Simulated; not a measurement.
A nudged elastic band was laid between two geometries of C2H8BFO (13 atoms, charge 0, multiplicity 1).

These are results of RKS B3LYP-D4/6-31G* in the program, not measurements.

```
movable images  : 7
climbing image  : yes
spring          : 5.0 eV/Å²
optimiser       : quadratic models (default)
start path      : through a guess of the saddle point
force threshold : 0.05 eV/Å
iteration limit : 32
end points      : relaxed
```

Image 0:

```xyz
13
Properties=species:S:1:pos:R:3
B -0.445 -0.253 0.546
H -1.172 -0.925 1.242
F 0.886 -0.618 0.601
C -0.981 0.293 -0.845
H -1.108 -0.552 -1.536
H -1.961 0.779 -0.754
H -0.294 0.994 -1.338
O -0.435 1.198 1.620
C 0.645 2.132 1.389
H 1.606 1.610 1.385
H 0.459 2.570 0.409
H 0.617 2.911 2.156
H -0.339 0.817 2.509
```

Image 8:

```xyz
13
Properties=species:S:1:pos:R:3
B 0.157 0.636 -0.257
H -1.874 -0.034 3.069
F 1.442 0.327 -0.518
C -0.989 0.022 -1.135
H -0.992 -1.073 -1.051
H -1.977 0.390 -0.847
H -0.828 0.245 -2.197
O -0.127 1.472 0.770
C 0.878 2.049 1.602
H 1.877 1.687 1.344
H 0.843 3.138 1.489
H 0.652 1.795 2.642
H -1.584 0.302 2.472
```

(1) Which bonds break or form, and what moves?

(2) What energy profile does the band end with?

(3) What is the geometry of the highest image?

Answers

(1) Bonds broken: B1–H2, O8–H13. Bonds formed: H2–H13. C2H8BFO becomes C2H6BFO + H2.

(2) It converged. The highest image is number 4 of 0 to 8, 105.7 kJ/mol above the first end and 217.9 kJ/mol above the last; the last end lies 112.3 kJ/mol below the first. Neighbouring images differ by up to 2.1 eV, so the band resolves the path poorly. A vibrational analysis at the climbing image gives one clearly imaginary mode, 1478i cm⁻¹: a first-order saddle point. The orbitals stay closed-shell, which can raise the energy where a bond breaks towards radicals; this wasn't checked here.

| image | path coordinate (Å) | energy (kJ/mol) | B1–H2 (Å) | O8–H13 (Å) | H2–H13 (Å) |
| --- | --- | --- | --- | --- | --- |
| 0 | 0.00 | 0.0 | 1.21 | 0.97 | 2.31 |
| 1 | 0.83 | 1.3 | 1.21 | 0.97 | 2.25 |
| 2 | 1.65 | 3.7 | 1.21 | 0.97 | 2.23 |
| 3 | 2.48 | 9.3 | 1.22 | 0.97 | 1.98 |
| 4 | 3.31 | 105.7 | 1.41 | 1.24 | 1.04 |
| 5 | 4.56 | -98.5 | 2.53 | 2.31 | 0.74 |
| 6 | 5.81 | -110.7 | 3.52 | 2.62 | 0.74 |
| 7 | 7.06 | -111.6 | 3.66 | 2.62 | 0.74 |
| 8 | 8.31 | -112.3 | 3.95 | 2.53 | 0.74 |

(3) 
```xyz
13
Properties=species:S:1:pos:R:3
B -0.248 0.202 0.360
H -0.962 -0.350 1.445
F 1.027 -0.258 0.432
C -1.087 0.045 -0.962
H -1.151 -1.004 -1.276
H -2.107 0.431 -0.862
H -0.600 0.603 -1.773
O -0.384 1.644 0.999
C 0.755 2.140 1.722
H 1.097 1.423 2.477
H 1.574 2.335 1.026
H 0.451 3.070 2.207
H -0.889 0.677 1.589
```

Time of the run: 13 min on 2 threads of Intel(R) Xeon(R) Processor @ 2.50GHz (Skylake/Cascade Lake), with other jobs on the host, peak memory 0.2 GiB.
